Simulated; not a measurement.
Mt I, configuration [Hg] 5f14 6p5 6d7 7s2 7d1 (a chosen configuration; the ground configuration is not known).

All-electron calculation, scalar-relativistic Kohn-Sham, PBE, spin-polarised, spherical densities, point nucleus; open shells are filled with parallel spins first (spin-orbit coupling, left out, can overturn this in heavy ions). Program: a radial shooting solver on a logarithmic mesh with Libxc functionals.

Energy parts (hartree):
total: -43700.3524
kinetic: 57366.0933
electron-nucleus: -116060.2565
Hartree: 15642.6925
exchange-correlation: -648.8817

Orbitals (lengths in bohr, moments of r in powers of bohr; <r^-3> diverges for s and p1/2; r(90%) holds 90 % of the orbital's charge):
| orbital | occ. | eigenvalue (hartree) | <r> | <r^4> | r(90%) | <r^-3> |
|---|---|---|---|---|---|---|
| 1s up | 1 | -6602.034 | 0.01026 | 7.250e-08 | 0.0195 | - |
| 1s down | 1 | -6602.031 | 0.01025 | 7.250e-08 | 0.0195 | - |
| 2s up | 1 | -1326.530 | 0.04311 | 9.007e-06 | 0.0681 | - |
| 2s down | 1 | -1326.525 | 0.04311 | 9.007e-06 | 0.0681 | - |
| 2p up | 3 | -1009.073 | 0.04307 | 0.00001058 | 0.0709 | 102100 |
| 2p down | 3 | -1009.068 | 0.04307 | 0.00001058 | 0.0709 | 102100 |
| 3s up | 1 | -352.6832 | 0.1124 | 0.0003206 | 0.166 | - |
| 3s down | 1 | -352.6802 | 0.1124 | 0.0003206 | 0.166 | - |
| 3p up | 3 | -267.8108 | 0.1216 | 0.0004642 | 0.182 | 26560 |
| 3p down | 3 | -267.8077 | 0.1216 | 0.0004642 | 0.182 | 26560 |
| 3d up | 5 | -214.6361 | 0.1120 | 0.0003717 | 0.173 | 2419 |
| 3d down | 5 | -214.6320 | 0.1120 | 0.0003717 | 0.173 | 2419 |
| 4s up | 1 | -99.23377 | 0.2401 | 0.006035 | 0.343 | - |
| 4s down | 1 | -99.22827 | 0.2401 | 0.006034 | 0.343 | - |
| 4p up | 3 | -71.81326 | 0.2683 | 0.009647 | 0.386 | 7613 |
| 4p down | 3 | -71.80808 | 0.2683 | 0.009646 | 0.386 | 7613 |
| 4d up | 5 | -51.56211 | 0.2770 | 0.01175 | 0.408 | 651.2 |
| 4d down | 5 | -51.55621 | 0.2770 | 0.01175 | 0.408 | 651.2 |
| 4f up | 7 | -32.32555 | 0.2640 | 0.01092 | 0.402 | 152.5 |
| 4f down | 7 | -32.31992 | 0.2640 | 0.01092 | 0.402 | 152.5 |
| 5s up | 1 | -25.13913 | 0.4770 | 0.08974 | 0.671 | - |
| 5s down | 1 | -25.12657 | 0.4770 | 0.08976 | 0.671 | - |
| 5p up | 3 | -16.12329 | 0.5509 | 0.1634 | 0.780 | 2121 |
| 5p down | 3 | -16.11241 | 0.5509 | 0.1632 | 0.780 | 2120 |
| 5d up | 5 | -8.86114 | 0.6251 | 0.2886 | 0.902 | 158.1 |
| 5d down | 5 | -8.84896 | 0.6247 | 0.2870 | 0.901 | 158.2 |
| 5f up | 7 | -2.20238 | 0.7746 | 0.8550 | 1.18 | 25.29 |
| 5f down | 7 | -2.17647 | 0.7701 | 0.8286 | 1.17 | 25.52 |
| 6s up | 1 | -4.52697 | 0.9938 | 1.705 | 1.40 | - |
| 6s down | 1 | -4.47279 | 0.9895 | 1.676 | 1.39 | - |
| 6p up | 3 | -2.21554 | 1.249 | 4.458 | 1.78 | 393.4 |
| 6p down | 2 | -2.13267 | 1.245 | 4.435 | 1.78 | 400.0 |
| 6d up | 5 | -0.51314 | 1.820 | 24.69 | 2.73 | 16.30 |
| 6d down | 2 | -0.43067 | 1.866 | 28.89 | 2.84 | 15.66 |
| 7s up | 1 | -0.53033 | 2.457 | 68.92 | 3.55 | - |
| 7s down | 1 | -0.47723 | 2.523 | 78.12 | 3.66 | - |
| 7d up | 1 | -0.02947 | 9.951 | 19220 | 14.6 | 0.1749 |

The highest occupied level is 7d up at -0.802 eV. The density falls to 0.001 e/bohr^3 at r = 4.27 bohr. Summed over all electrons, <r^2> = 183.3 bohr^2, which gives a Langevin (diamagnetic) susceptibility term of -145 x 10^-6 cm^3/mol.

Run time: the calculation behind this needed 0.58 s of wall time on one thread (processor not recorded).
